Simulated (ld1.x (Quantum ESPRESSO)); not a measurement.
**PBE TM dataset for astatine (At), fully relativistic all-electron reference.**

ld1.x (Quantum ESPRESSO) 7.5 was run on this input:

```
&input
   title='At', zed=85., rel=2, dft='PBE', iswitch=3,
   config='[Xe] 4f14 5d10 5f-2 6s1.75 6p5.25', rel_dist='average',
   nld=7, rlderiv=2.20, eminld=-5.0, emaxld=5.0, deld=0.02
 /
 &inputp
   pseudotype=2, tm=.true., lloc=1,
   nlcc=.true., rcore=1.50,
   file_pseudopw='At.UPF', file_wfcaegen='ae.wfc', file_wfcncgen='nc.wfc', file_beta='beta', file_chi='chi'
 /
4
6S  1  0   1.75   0.00  1.85  1.85  0.0
5D  3  2  10.00   0.00  1.80  1.80  0.0
5F  4  3  -2.00   0.15  2.00  2.00  0.0
6P  2  1   5.25   0.00  1.95  1.95  0.0
 &test
   configts(1)='5d10 6s1.75 6p5.25'
 /
```

Command:

```bash
ld1.x < At.in > At.out
```

Resulting log (shortened: banner, matrices, multipoles, cross overlaps and the repeated all-electron block are left out):

```
Program LD1 v.7.5
     --------------------------- All-electron run ----------------------------

     At
     dirac relativistic calculation

     atomic number is 85.00
     dft =PBE   lsd =0 sic =0 latt =0  beta=0.20 tr2=1.0E-14
     Exchange-correlation= PBE
                           (   1   4   3   4   0   0   0)
     mesh =1285 r(mesh) = 100.21809 a.u. xmin = -7.00 dx = 0.01250
     1 Ry =  13.60569312 eV, c = 137.03599908

     n l j   nl                  e(Ry)          e(Ha)          e(eV)
     Spin orbit split results
     1 0 0.5 1S 1( 2.00)     -7038.1352     -3519.0676    -95758.7079
     2 0 0.5 2S 1( 2.00)     -1274.6937      -637.3468    -17343.0912
     2 1 0.5 2P 1( 2.00)     -1225.5646      -612.7823    -16674.6557
     2 1 1.5 2P 1( 4.00)     -1034.4117      -517.2058    -14073.8881
     3 0 0.5 3S 1( 2.00)      -310.9662      -155.4831     -4230.9111
     3 1 0.5 3P 1( 2.00)      -288.7748      -144.3874     -3928.9817
     3 1 1.5 3P 1( 4.00)      -245.6811      -122.8406     -3342.6621
     4 0 0.5 4S 1( 2.00)       -73.2478       -36.6239      -996.5868
     4 1 0.5 4P 1( 2.00)       -63.5204       -31.7602      -864.2395
     4 1 1.5 4P 1( 4.00)       -52.7590       -26.3795      -717.8232
     3 2 1.5 3D 1( 4.00)      -209.6753      -104.8376     -2852.7772
     3 2 2.5 3D 1( 6.00)      -200.6173      -100.3086     -2729.5371
     5 0 0.5 5S 1( 2.00)       -13.6805        -6.8402      -186.1324
     5 1 0.5 5P 1( 2.00)       -10.2097        -5.1048      -138.9099
     5 1 1.5 5P 1( 4.00)        -8.0185        -4.0093      -109.0978
     4 2 1.5 4D 1( 4.00)       -37.0285       -18.5143      -503.7990
     4 2 2.5 4D 1( 6.00)       -35.0226       -17.5113      -476.5072
     4 3 2.5 4F 1( 6.00)       -14.5265        -7.2633      -197.6436
     4 3 3.5 4F 1( 8.00)       -14.0493        -7.0246      -191.1504
     5 2 1.5 5D 1( 4.00)        -3.0932        -1.5466       -42.0845
     5 2 2.5 5D 1( 6.00)        -2.8053        -1.4026       -38.1675
     6 0 0.5 6S 1( 1.75)        -1.4312        -0.7156       -19.4722
     6 1 0.5 6P 1( 1.75)        -0.6642        -0.3321        -9.0366
     6 1 1.5 6P 1( 3.50)        -0.4437        -0.2218        -6.0363
     Averaged results
     1 0     1S 1( 2.00)     -7038.1352     -3519.0676    -95758.7079
     2 0     2S 1( 2.00)     -1274.6937      -637.3468    -17343.0912
     2 1     2P 1( 6.00)     -1098.1293      -549.0647    -14940.8107
     3 0     3S 1( 2.00)      -310.9662      -155.4831     -4230.9111
     3 1     3P 1( 6.00)      -260.0457      -130.0228     -3538.1020
     4 0     4S 1( 2.00)       -73.2478       -36.6239      -996.5868
     4 1     4P 1( 6.00)       -56.3462       -28.1731      -766.6286
     3 2     3D 1(10.00)      -204.2405      -102.1202     -2778.8332
     5 0     5S 1( 2.00)       -13.6805        -6.8402      -186.1324
     5 1     5P 1( 6.00)        -8.7489        -4.3745      -119.0352
     4 2     4D 1(10.00)       -35.8250       -17.9125      -487.4239
     4 3     4F 1(14.00)       -14.2538        -7.1269      -193.9332
     5 2     5D 1(10.00)        -2.9204        -1.4602       -39.7343
     6 0     6S 1( 1.75)        -1.4312        -0.7156       -19.4722
     6 1     6P 1( 5.25)        -0.5172        -0.2586        -7.0364

     final scf error:  3.2E-15 reached in  29 iterations

     Etot =  -45855.064430 Ry,  -22927.532215 Ha, -623889.934776 eV

     Ekin =   54163.364679 Ry,   27081.682340 Ha,  736930.118337 eV
     Encl = -116703.233621 Ry,  -58351.616811 Ha,-1587828.383110 eV
     Eh   =   17516.194767 Ry,    8758.097384 Ha,  238319.970686 eV
     Exc  =    -831.390256 Ry,    -415.695128 Ha,  -11311.640690 eV

     normalization and overlap integrals

     s(1S/1S) =  1.000000  <r> =   0.0153  <r2> =    0.0003  r(max) =   0.0093
     s(2S/2S) =  1.000000  <r> =   0.0636  <r2> =    0.0049  r(max) =   0.0541
     s(2P/2P) =  1.000000  <r> =   0.0520  <r2> =    0.0034  r(max) =   0.0400
     s(2P/2P) =  1.000000  <r> =   0.0613  <r2> =    0.0046  r(max) =   0.0477
     s(3S/3S) =  1.000000  <r> =   0.1652  <r2> =    0.0314  r(max) =   0.1526
     s(3P/3P) =  1.000000  <r> =   0.1559  <r2> =    0.0284  r(max) =   0.1433
     s(3P/3P) =  1.000000  <r> =   0.1728  <r2> =    0.0347  r(max) =   0.1584
     s(4S/4S) =  1.000000  <r> =   0.3630  <r2> =    0.1489  r(max) =   0.3438
     s(4P/4P) =  1.000000  <r> =   0.3632  <r2> =    0.1503  r(max) =   0.3395
     s(4P/4P) =  1.000000  <r> =   0.3983  <r2> =    0.1803  r(max) =   0.3753
     s(3D/3D) =  1.000000  <r> =   0.1498  <r2> =    0.0263  r(max) =   0.1234
     s(3D/3D) =  1.000000  <r> =   0.1549  <r2> =    0.0280  r(max) =   0.1281
     s(5S/5S) =  1.000000  <r> =   0.7893  <r2> =    0.6974  r(max) =   0.7370
     s(5P/5P) =  1.000000  <r> =   0.8348  <r2> =    0.7843  r(max) =   0.7652
     s(5P/5P) =  1.000000  <r> =   0.9205  <r2> =    0.9535  r(max) =   0.8456
     s(4D/4D) =  1.000000  <r> =   0.4000  <r2> =    0.1847  r(max) =   0.3614
     s(4D/4D) =  1.000000  <r> =   0.4110  <r2> =    0.1948  r(max) =   0.3706
     s(4F/4F) =  1.000000  <r> =   0.4149  <r2> =    0.2044  r(max) =   0.3270
     s(4F/4F) =  1.000000  <r> =   0.4208  <r2> =    0.2102  r(max) =   0.3312
     s(5D/5D) =  1.000000  <r> =   1.1019  <r2> =    1.3941  r(max) =   0.9463
     s(5D/5D) =  1.000000  <r> =   1.1391  <r2> =    1.4911  r(max) =   0.9825
     s(6S/6S) =  1.000000  <r> =   1.9536  <r2> =    4.3033  r(max) =   1.7243
     s(6P/6P) =  1.000000  <r> =   2.3649  <r2> =    6.4076  r(max) =   1.9785
     s(6P/6P) =  1.000000  <r> =   2.7418  <r2> =    8.6641  r(max) =   2.2420

     ------------------------ End of All-electron run ------------------------

     --------------------- Generating NC pseudopotential ---------------------

      Generating local pot.: lloc=1, j= 0.50, matching radius rcloc =   1.9500

      Generating local pot.: lloc=1, j= 1.50, matching radius rcloc =   1.9500

      Computing core charge for nlcc:

       r > 1.50 : true rho core
       r < 1.50 : rho core = a sin(br)/r    a=   2.36  b=   1.86

      Integrated core pseudo-charge :   2.26

     Fully relativistic calculation: |psi|^2

     Wfc 6S LC norm =  0.99984934 SC norm =  0.00014667 missing  0.00000399

     Wfc 5D LC norm =  0.99955849 SC norm =  0.00044143 missing  0.00000008

     Wfc 5D LC norm =  0.99958439 SC norm =  0.00041478 missing  0.00000083

      Wfc   6S  rcut= 1.836  Using Troullier-Martins method

      Wfc   5D  rcut= 1.790  Using Troullier-Martins method

      Wfc   5D  rcut= 1.790  Using Troullier-Martins method

      Wfc   5F  rcut= 1.979  Using Troullier-Martins method

      Wfc   5F  rcut= 1.979  Using Troullier-Martins method

     ------------------- End of pseudopotential generation -------------------

     Computing logarithmic derivative in   2.20035
     Computing logarithmic derivative in   2.20035
     Computing the partial wave expansion
     R is outside the sphere for l=    0 j= 0.50
       no projector for channel:   1
       no projector for channel:   1
     R is outside the sphere for l=    2 j= 1.50
     R is outside the sphere for l=    2 j= 2.50
     R is outside the sphere for l=    3 j= 2.50
     R is outside the sphere for l=    3 j= 3.50

     ---------------------- Testing the pseudopotential ----------------------

     At
     dirac relativistic calculation

     atomic number is 85.00   valence charge is 17.00
     dft =PBE   lsd =0 sic =0 latt =0  beta=0.20 tr2=1.0E-14
     mesh =1285 r(mesh) = 100.21809 xmin = -7.00 dx = 0.01250

     n l  j  nl             e AE (Ry)       e PS (Ry)    De AE-PS (Ry)
     3 2 1.5 5D   1( 4.00)       -3.09316       -3.09316        0.00000
     3 2 2.5 5D   1( 6.00)       -2.80526       -2.80527        0.00001
     1 0 0.5 6S   1( 1.75)       -1.43118       -1.43119        0.00001
     2 1 0.5 6P   1( 1.75)       -0.66418       -0.50199       -0.16218  !
     2 1 1.5 6P   1( 3.50)       -0.44366       -0.50199        0.05833  !

     eps = 3.7E-15  iter = 17

     Etot =  -45855.064430 Ry,  -22927.532215 Ha, -623889.934776 eV
     Etotps =  -192.818536 Ry,     -96.409268 Ha,   -2623.429824 eV

     Ekin =      96.194986 Ry,      48.097493 Ha,    1308.799463 eV
     Encl =    -318.879854 Ry,    -159.439927 Ha,   -4338.581437 eV
     Ehrt =     161.104238 Ry,      80.552119 Ha,    2191.934821 eV
     Ecxc =     -23.486921 Ry,     -11.743461 Ha,    -319.555843 eV
     (Ecc =      -2.078970 Ry,      -1.039485 Ha,     -28.285830 eV)
     Epseu=    -107.750984 Ry,     -53.875492 Ha,   -1466.026827 eV

     ---------------------- End of pseudopotential test ----------------------
```

Generation and configuration tests took about 2.8 s on one core of a shared server CPU.
